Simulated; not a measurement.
Reactions of `CB[SiH]([SiH3])Cl`.

Gas-phase electronic energies from the program, PBE0-D4/def2-TZVP geometries. CBS: MP2 limit from def2 TZ/QZ plus the TZ coupled-cluster correction, frozen cores. This one scheme is used for every species. DFT in def2-TZVPP. def2 core potentials past Kr. For In, Sn outer-core shells are correlated without core-valence functions, which leaves a few kJ/mol of doubt a bond. Each species was taken in one conformer, which may not be the lowest.

```json
{"reaction": "`CB[SiH]([SiH3])Cl` + `C#CS` → `C#CS[SiH3]` + `CB[SiH2]Cl`", "CCSD(T)/CBS(def2) (eV)": "?"}
{"reaction": "`CB[SiH]([SiH3])Cl` + `C=N` → `C=NBC` + `[SiH3][SiH2]Cl`", "CCSD(T)/CBS(def2) (eV)": "-1.22"}
{"reaction": "`CB[SiH]([SiH3])Cl` + `[NH2][AlH][N]([SiH3])[SiH3]` → `[NH2][AlH][SiH]([SiH3])Cl` + `CBN([SiH3])[SiH3]`", "CCSD(T)/CBS(def2) (eV)": "-0.35"}
{"reaction": "`CB[SiH]([SiH3])Cl` + `N[SiH](O)F` → `CBO[SiH](N)F` + `[SiH3][SiH2]Cl`", "CCSD(T)/CBS(def2) (eV)": "?"}
{"reaction": "`CB[SiH]([SiH3])Cl` + `OC(F)F` → `CBC(O)(F)F` + `[SiH3][SiH2]Cl`", "CCSD(T)/CBS(def2) (eV)": "0.10"}
{"reaction": "`CB[SiH]([SiH3])Cl` + `[NH2][Al]([OH])[F]` → `[NH2][Al]([F])[O][SiH3]` + `CB[SiH2]Cl`", "CCSD(T)/CBS(def2) (eV)": "-1.05"}
{"reaction": "`CB[SiH]([SiH3])Cl` + `C[O][SnH]([OH])[Cl]` → `C[O][SnH]([Cl])[O][SiH3]` + `CB[SiH2]Cl`", "CCSD(T)/CBS(def2) (eV)": "?"}
{"reaction": "`CB[SiH]([SiH3])Cl` + `C[NH][AlH][OH]` → `CB[SiH](O)[SiH3]` + `C[NH][AlH][Cl]`", "CCSD(T)/CBS(def2) (eV)": "-0.12"}
{"reaction": "`CB[SiH]([SiH3])Cl` + `OC(O)O` → `OC(O)O[SiH3]` + `CB[SiH2]Cl`", "CCSD(T)/CBS(def2) (eV)": "-0.77"}
{"reaction": "`CB[SiH]([SiH3])Cl` + `[CH3][InH2]` → `B[SiH]([SiH3])Cl` + `C[CH2][InH2]`", "CCSD(T)/CBS(def2) (eV)": "0.72"}
```

Task: Fill in the missing values. (An estimate is asked.)

Result: the program gave: `CB[SiH]([SiH3])Cl` + `C#CS` → `C#CS[SiH3]` + `CB[SiH2]Cl`: -0.51 eV; `CB[SiH]([SiH3])Cl` + `N[SiH](O)F` → `CBO[SiH](N)F` + `[SiH3][SiH2]Cl`: -1.52 eV; `CB[SiH]([SiH3])Cl` + `C[O][SnH]([OH])[Cl]` → `C[O][SnH]([Cl])[O][SiH3]` + `CB[SiH2]Cl`: -1.00 eV.

Largest T1 diagnostic: 0.014, for `C=NBC`.

Wall times of runs on species here (5 to 15 atoms): PBE0-D4/def2-TZVPP single point (26 runs), 0.8 to 9.5 s each on 2 to 4 threads, plus one NVIDIA H100 GPU for 3 of the runs; PBE0-D4/def2-TZVP vibrational analysis (17 runs), 11 s to 4.2 min each on 2 to 4 threads, plus one NVIDIA H100 GPU for one of the runs. They ran on various AMD EPYC, Arm Neoverse and Intel Xeon processors (where recorded). Some hosts and some GPUs were shared, and the program was a development build.
